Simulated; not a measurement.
Species: C+. Configuration: [He] 2s2 3d1 (not the ground configuration). Calculated with a radial shooting solver on a logarithmic mesh with Libxc functionals: scalar-relativistic Kohn-Sham, RPBE, spin-polarised, spherical densities, point nucleus; open shells are filled with parallel spins first.

Radial electron density D(r) = 4 pi r^2 rho(r):

r (bohr),D(r) (e/bohr),spin D(r)
0.01939,0.4916,-0.000142
0.02465,0.7454,-0.000216
0.03133,1.111,-0.000321
0.03983,1.621,-0.000465
0.05063,2.300,-0.000655
0.06437,3.153,-0.000886
0.08183,4.137,-0.00114
0.104,5.135,-0.00135
0.1322,5.944,-0.00145
0.1681,6.299,-0.00134
0.2137,5.972,-0.000953
0.2717,4.924,-0.000370
0.3454,3.426,0.000101
0.4426,1.977,-0.0000145
0.5626,1.189,-0.000862
0.7153,1.132,-0.00142
0.9093,1.468,0.00172
1.156,1.635,0.0139
1.469,1.342,0.0392
1.868,0.7944,0.0755
2.375,0.3823,0.119
3.019,0.2322,0.172
3.838,0.2304,0.223
4.879,0.2109,0.210
6.202,0.1250,0.125
7.884,0.04721,0.0472
10.02,0.01084,0.0108
12.74,0.001104,0.00110

D(r) has 3 maxima, at r = 0.171, 1.13, 4.06 bohr, and minima at 0.645, 3.32 bohr, inside which lie 2.06, 4.22 electrons.

Cost: the run behind this needed 0.13 s on one thread (processor not recorded).
